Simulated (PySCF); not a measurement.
Isomers of C4H4O3Si.

All values: CAM-B3LYP/def2-SVPD (PySCF) at GFN2-xTB geometries, gas phase, one conformer each. Core orbitals are frozen in the response; Δα² is half the sum of the squared differences of the principal polarisabilities.

(1) Rank by HOMO–LUMO gap, lowest first.
A. `[CH:1]#[C:2][C:3](=[O:4])[O:5][SiH2:6][CH:7]=[O:8]` with C2–C3–O5–Si6 180°, C3–O5–Si6–C7 179°, O5–Si6–C7–O8 178°
B. `[O:1]=[CH:2][O:3][C:4]1=[CH:5][C:6](=[O:7])[SiH2:8]1` with O1–C2–O3–C4 0°, C2–O3–C4–C5 180°
C. `C#C[Si@@H]1OCC(=O)O1`
D. `[O:1]=[c:2]1[cH:3][c:4]([O:5][SiH3:6])[c:7]1=[O:8]` with C3–C4–O5–Si6 180°
E. `O=C=C1CC(=O)[SiH2]O1`

(2) Rank by mean static polarisability, highest first.
A. `O=C=C1CC(=O)[SiH2]O1`
B. `[CH:1]#[C:2][C:3](=[O:4])[O:5][SiH2:6][CH:7]=[O:8]` with C2–C3–O5–Si6 180°, C3–O5–Si6–C7 179°, O5–Si6–C7–O8 178°
C. `C#C[Si@@H]1OCC(=O)O1`
D. `[O:1]=[CH:2][O:3][C:4]1=[CH:5][SiH2:6][C:7]1=[O:8]` with O1–C2–O3–C4 0°, C2–O3–C4–C5 1°

(3) Rank by dipole moment, lowest first.
A. `[O:1]=[CH:2][O:3][C:4]1=[CH:5][C:6](=[O:7])[SiH2:8]1` with O1–C2–O3–C4 0°, C2–O3–C4–C5 180°
B. `[O:1]=[CH:2][O:3][C:4]1=[CH:5][SiH2:6][C:7]1=[O:8]` with O1–C2–O3–C4 0°, C2–O3–C4–C5 1°
C. `[O:1]=[c:2]1[cH:3][c:4]([O:5][SiH3:6])[c:7]1=[O:8]` with C3–C4–O5–Si6 180°
D. `C#C[Si@@H]1OCC(=O)O1`
E. `[CH:1]#[C:2][C:3](=[O:4])[O:5][SiH2:6][CH:7]=[O:8]` with C2–C3–O5–Si6 180°, C3–O5–Si6–C7 179°, O5–Si6–C7–O8 178°
F. `O=C=C1CC(=O)[SiH2]O1`

Answers

(1) E (7.02 eV), B (7.17 eV), D (7.58 eV), A (7.88 eV), C (9.56 eV).

(2) D (12.00 Å³), B (11.74 Å³), A (11.50 Å³), C (10.76 Å³).

(3) F (1.17 D), B (1.93 D), E (3.08 D), D (3.83 D), A (4.30 D), C (5.16 D).

All values together:

```csv
SMILES,μ (D),HOMO (eV),LUMO (eV),α (Å³),Δα (Å³)
O=C=C1CC(=O)[SiH2]O1,1.17,-7.71,-0.69,11.50,6.33
C#CC(=O)O[SiH2]C=O,3.08,-8.84,-0.96,11.74,6.59
O=COC1=CC(=O)[SiH2]1,4.30,-8.05,-0.87,11.89,6.95
O=c1cc(O[SiH3])c1=O,5.16,-8.67,-1.09,11.87,6.89
O=COC1=C[SiH2]C1=O,1.93,-8.57,-0.93,12.00,6.18
C#C[Si@@H]1OCC(=O)O1,3.83,-9.66,-0.10,10.76,4.82
```

Conformers: `[CH:1]#[C:2][C:3](=[O:4])[O:5][SiH2:6][CH:7]=[O:8]` with C2–C3–O5–Si6 180°, C3–O5–Si6–C7 179°, O5–Si6–C7–O8 178°; `[O:1]=[CH:2][O:3][C:4]1=[CH:5][C:6](=[O:7])[SiH2:8]1` with O1–C2–O3–C4 0°, C2–O3–C4–C5 180°; `[O:1]=[c:2]1[cH:3][c:4]([O:5][SiH3:6])[c:7]1=[O:8]` with C3–C4–O5–Si6 180°; `[O:1]=[CH:2][O:3][C:4]1=[CH:5][SiH2:6][C:7]1=[O:8]` with O1–C2–O3–C4 0°, C2–O3–C4–C5 1°.

Time and hardware: 6 timed runs behind this (TDDFT CAM-B3LYP/def2-SVPD; inputs of 12 atoms) took 39 s to 2.2 min of wall time each (median 1.7 min), on one thread of Arm Neoverse V1 or Intel Xeon at 2.5 GHz. The hosts were shared with other jobs, which can slow a run.
